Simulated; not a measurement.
# Relative stability

Two relaxed structures of C2HBF, doublet (PBE0-D4/def2-TZVP; forces vanish, vibrations not checked).

A:

```
5
angstrom
B -0.4472 0.5745 -1.1223
C -0.8028 0.1775 0.2564
C 0.4653 -0.0207 -0.0919
F -0.6665 1.0511 -2.3144
H 1.4328 -0.3814 0.2350
```

B:

B1  (-1.346, 0.023, 0.334)
C2  (0.079, -0.250, 0.644)
C3  (-0.223, 0.243, -0.567)
F4  (0.398, 0.591, -1.662)
H5  (0.917, -0.570, 1.247)
(Å)

Basis: def2-TZVPP; cores frozen in the correlated methods; orbitals are unrestricted. B3LYP uses VWN-RPA correlation.

Task: Which structure is lower at CCSD(T), and by how much? (An estimate is asked for; the value comes from the calculation.)

Result: The calculation gives: A, by 46.27 kcal/mol (electronic energy, against the other). By their contacts, A is C₂HBF ([F][B]1[C][CH]1) and B is C₂HBF ([F][C]1[B][CH]1).

All methods give the same order:

| method | E(B) − E(A) (kcal/mol) |
| --- | --- |
| PBE-D4 | 42.48 |
| r2SCAN-D4 | 43.73 |
| PBE0-D4 | 42.82 |
| B3LYP-D4 | 45.91 |
| wB97M-V | 46.10 |
| HF | 44.65 |
| MP2 | 45.01 |
| CCSD | 46.27 |
| CCSD(T) | 46.27 |

The T1 diagnostic stays at or below 0.020. ⟨S²⟩ of the unrestricted Hartree–Fock references: 0.76 to 0.77 (a pure state has 0.75).

Labels in which every atom is bracketed show which atoms are joined, not bond orders.

For scale, one of the runs: CCSD(T)/def2-TZVPP, 138 basis functions, launched by `dft run in.yaml --threads 2 --pin off --events-out ev --progress --plain --max-ram 4352MiB`. The run took 22 s on 2 CPU threads of an Intel Xeon Platinum 8259CL (shared host), with 1.3 GiB of host memory at its peak.
